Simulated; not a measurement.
Problem. The table gives one normalised radial function P(r) = r R(r) (large component) of Np38+ in [Kr] 4d10 4f9 (r in bohr). All-electron calculation, Dirac Kohn-Sham, LB94 model potential, spin-unpolarised, spherical densities, finite nucleus; open shells fill j = l - 1/2 first; Fermi nuclear charge, rms radius 5.7436 fm. Program: a radial shooting solver on a logarithmic mesh with Libxc functionals.

| r | P |
|---|---|
| 0.001257 | 0.0003 |
| 0.001802 | 0.0007 |
| 0.002582 | 0.0014 |
| 0.003731 | 0.0033 |
| 0.005348 | 0.0077 |
| 0.007665 | 0.0181 |
| 0.01107 | 0.0428 |
| 0.01587 | 0.0973 |
| 0.02275 | 0.2116 |
| 0.03287 | 0.4328 |
| 0.04712 | 0.7701 |
| 0.06753 | 1.1257 |
| 0.09758 | 1.1572 |
| 0.1399 | 0.4137 |
| 0.2005 | -0.9902 |
| 0.2896 | -1.9508 |
| 0.4151 | -1.5422 |
| 0.595 | -0.5584 |
| 0.8597 | -0.0700 |

Which n and l does it have? It may be an empty orbital.

Solution. n = 4, l = 2: the number of nodes gives n - l - 1 = 1, the rise at small r points to l (for j = l - 1/2 the large component starts outside the nucleus as r^gamma with gamma = sqrt(l^2 - (Z/c)^2) = 1.88 and the r^(l+1) term takes over further out; the orbital of l - 1 with the same j starts with the same power, but with a larger coefficient, and does not steepen), and the extent must fit the shell. The curve is that of 4d3/2; the two j differ most near the nucleus, where j = l - 1/2 has the larger amplitude, and in heavy atoms j = l - 1/2 is also the more compact. 4d3/2: eigenvalue -2081.8 eV, 1 radial node at r = 0.157 bohr, <r> = 0.328 bohr, 90 % of the charge inside 0.482 bohr.

Cost: the run behind this took 0.24 s (wall time) on one thread (processor not recorded).
